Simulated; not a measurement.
A set of 12 reactions (ligand exchange), with CCSD(T)/CBS values in kJ/mol:

| reaction | ΔE |
| --- | --- |
| `[CH3][Mo](=[O])(=[O])[OH]` + HCl → `[CH3][Mo](=[O])(=[O])[Cl]` + H₂O | -37.8 |
| `F[SiH2]N[SiH3]` + HCl → `[SiH3]N[SiH2]Cl` + H–F | 41.8 |
| `C[O][Zn][O][SiH3]` + `[OH][Al]([OH])[Cl]` → `[OH][Al]([Cl])[O][SiH3]` + `C[O][Zn][OH]` | 0.0 |
| `[SiH3][O][Zn][O][SiH3]` + `NN[SiH3]` → `NN([SiH3])[SiH3]` + `[OH][Zn][O][SiH3]` | 51.2 |
| `C[SiH2][Al]([CH3])[OH]` + `N[SiH3]` → `C[SiH2]N[SiH3]` + `[CH3][AlH][OH]` | -61.8 |
| `CO[Si](F)(Cl)SC` + H–F → `CS[Si](F)(F)Cl` + CH₃OH | -29.3 |
| `CO[Si](F)(Cl)SC` + H₂S → `CO[Si](F)(S)Cl` + CH₃SH | 1.5 |
| `[CH3][Re](=[O])(=[O])=[O]` + H–F → `[O]=[Re](=[O])(=[O])[F]` + CH₄ | -55.4 |
| `F[SiH](Cl)[GeH2][Cl]` + `C[SeH]` → `C[Se][SiH](F)Cl` + `[Cl][GeH3]` | -62.7 |
| `[SiH3]O[SiH](Br)O[SiH3]` + `N=C=C(O)F` → `OC(F)=C=N[SiH3]` + `O[SiH](Br)O[SiH3]` | 57.0 |
| `[AlH2][CH2][SiH2][SeH]` + CH₃SH → `CS[SiH2][SeH]` + `[CH3][AlH2]` | -9.9 |
| `[SiH3][Se]BCl` + `[NH2][Sn][OH]` → `[NH2][Sn][O][SiH3]` + `ClB[SeH]` | -52.1 |

Gas-phase electronic energies from the program, PBE0-D4/def2-TZVP geometries. CCSD(T)/CBS is the MP2 limit (def2-TZVPP, def2-QZVPP) plus CCSD(T) − MP2 in def2-TZVPP, frozen cores. This one scheme is used for every species. DFT in def2-TZVPP. def2 core potentials past Kr. For Br, Ge, Mo, Re, Se, Sn outer-core shells are correlated without core-valence functions, which leaves a few kJ/mol of doubt a bond. Scalar relativity is left out up to krypton. Each species was taken in one conformer, which may not be the lowest. Close contacts that the SMILES don't draw, and that count in the energies: Se···Al 2.70 Å in `[AlH2][CH2][SiH2][SeH]`.

(1) Give the mean, mean absolute and largest difference (level minus CCSD(T)/CBS, kJ/mol) for: r2SCAN-D4, PBE0-D4, ωB97M-V, B2PLYP, PBE, r2SCAN, PBE0, SCS-MP2/def2-TZVPP, CCSD/def2-TZVPP, CCSD(T)/def2-TZVPP, HF/def2-QZVPP, MP2/def2-QZVPP, SCS-MP2/def2-QZVPP, CCSD/CBS(def2). (Best estimate.)

The largest T1 diagnostic in the set is 0.025, for `[CH3][Mo](=[O])(=[O])[OH]` (customary mark 0.02).

CCSD(T)/CBS is a level of theory with its own doubt, and the functionals carry their triple-zeta basis error, so these figures describe this set and don't rank the functionals.

Results:

(1) Computed: 
| level | mean | mean absolute | largest |
| --- | --- | --- | --- |
| r2SCAN-D4 | -1.9 | 5.5 | -32.1 |
| PBE0-D4 | 0.6 | 5.4 | 14.2 |
| ωB97M-V | -0.9 | 3.6 | -14.3 |
| B2PLYP | -2.9 | 5.9 | -25.1 |
| PBE | -0.7 | 10.2 | -29.0 |
| r2SCAN | -2.1 | 6.1 | -33.1 |
| PBE0 | 0.2 | 6.8 | -16.2 |
| SCS-MP2/def2-TZVPP | -2.9 | 4.3 | -14.5 |
| CCSD/def2-TZVPP | 1.4 | 3.4 | 8.2 |
| CCSD(T)/def2-TZVPP | 0.8 | 2.3 | 5.5 |
| HF/def2-QZVPP | -1.9 | 12.1 | 26.3 |
| MP2/def2-QZVPP | -3.9 | 4.6 | -16.5 |
| SCS-MP2/def2-QZVPP | -3.5 | 4.5 | -12.7 |
| CCSD/CBS(def2) | 0.6 | 2.2 | 5.2 |

Wall times of runs on species here (2 to 14 atoms): PBE0-D4/def2-TZVPP single point (43 runs), 0.15 to 11 s each on 2 to 4 threads, plus one NVIDIA H100 GPU for 5 of the runs; wB97M-V/def2-TZVPP single point (43 runs), 0.55 to 32 s each on 2 to 4 threads, plus one NVIDIA H100 GPU for 5 of the runs; MP2/def2-QZVPP single point (27 runs), 3.2 to 44 s each on 2 to 4 threads, plus one NVIDIA H100 GPU for 4 of the runs; PBE0-D4/def2-TZVP vibrational analysis (36 runs), 0.8 s to 5.1 min each on 2 to 4 threads, plus one NVIDIA H100 GPU for 3 of the runs. They ran on various AMD EPYC, Arm Neoverse and Intel Xeon processors (where recorded). Some hosts and some GPUs were shared with other jobs. The program was a development build.
